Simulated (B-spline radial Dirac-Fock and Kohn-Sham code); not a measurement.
Ionisation of each subshell: Th⁺

System: thorium as Th⁺, 1s2 2s2 2p6 3s2 3p6 3d10 4s2 4p6 4d10 4f14 5s2 5p6 5d10 5f1 6s2 6p6 6d1 7s1 (an excited configuration); nuclear rms radius 5.7848 fm (A = 232).

Model: Dirac-Fock (average of configuration) total-energy differences with a finite nucleus, the Breit interaction including its frequency dependence, and self-energy and vacuum-polarisation corrections. Program: a B-spline atomic structure program. The model has no electron correlation. Energies are counted from the vacuum level. Subshells whose hole state is unreliable or did not converge are left out.

All terms are in eV, carry their sign (relaxation lowers the binding energy) and add up to the binding energy; ⟨r⟩ is the mean radius of the orbital in the initial state.

```csv
subshell,−ε (Koopmans),relaxation,Gaunt,retardation,QED,binding energy,⟨r⟩ (bohr)
K (1s),110437.1,-103.05,-491.75,47.31,-236.81,109652.8,0.014
L1 (2s),20642.6,-61.86,-58.91,4.51,-38.59,20487.7,0.058
L2 (2p1/2),19863.0,-67.54,-99.76,9.72,-2.59,19702.8,0.048
L3 (2p3/2),16425.8,-61.87,-63.94,15.02,-4.88,16310.1,0.057
M1 (3s),5255.8,-35.04,-11.41,0.85,-9.07,5201.1,0.152
M2 (3p1/2),4902.8,-36.58,-19.51,1.56,-0.86,4847.4,0.143
M3 (3p3/2),4107.1,-33.46,-12.02,2.99,-1.28,4063.3,0.161
M4 (3d3/2),3547.0,-37.09,-8.64,0.82,0.66,3502.7,0.139
M5 (3d5/2),3385.0,-36.05,-6.00,0.90,0.25,3344.1,0.144
N1 (4s),1366.8,-16.21,-2.49,0.18,-2.37,1345.9,0.331
N2 (4p1/2),1207.8,-16.33,-4.41,0.33,-0.16,1187.2,0.330
N3 (4p3/2),1000.1,-14.68,-2.41,0.69,-0.28,983.4,0.365
N4 (4d3/2),744.5,-14.90,-1.29,0.10,0.20,728.7,0.363
N5 (4d5/2),705.8,-14.41,-0.67,0.12,0.11,691.0,0.374
N6 (4f5/2),369.4,-15.08,0.22,-0.10,0.18,354.6,0.367
N7 (4f7/2),359.6,-14.81,0.49,-0.10,0.14,345.3,0.372
O1 (5s),315.8,-6.60,-0.46,0.02,-0.55,308.2,0.703
O2 (5p1/2),252.8,-6.31,-0.83,0.05,-0.01,245.7,0.734
O3 (5p3/2),205.5,-5.59,-0.38,0.13,-0.03,199.6,0.809
O4 (5d3/2),109.9,-4.89,-0.08,-0.01,0.06,105.0,0.918
O5 (5d5/2),102.8,-4.68,0.03,0.00,0.04,98.23,0.946
"O6,7 (5f)",11.72,-1.92,0.12,-0.02,0.03,9.93,1.673
P2 (6p1/2),38.92,-1.60,-0.12,0.00,0.01,37.21,1.757
P3 (6p3/2),30.68,-1.24,-0.04,0.02,0.00,29.42,1.979
"P4,5 (6d)",10.50,-0.35,0.01,0.00,0.01,10.17,3.158
Q1 (7s),10.67,-0.12,-0.01,0.00,-0.01,10.53,4.109
```

For the deepest level, K (1s), the Breit terms make up -0.405 % of the binding energy, QED -0.216 % and orbital relaxation -0.094 %.

Values without a named source are computed, but for edge energies of neutral atoms, which are taken from tables.
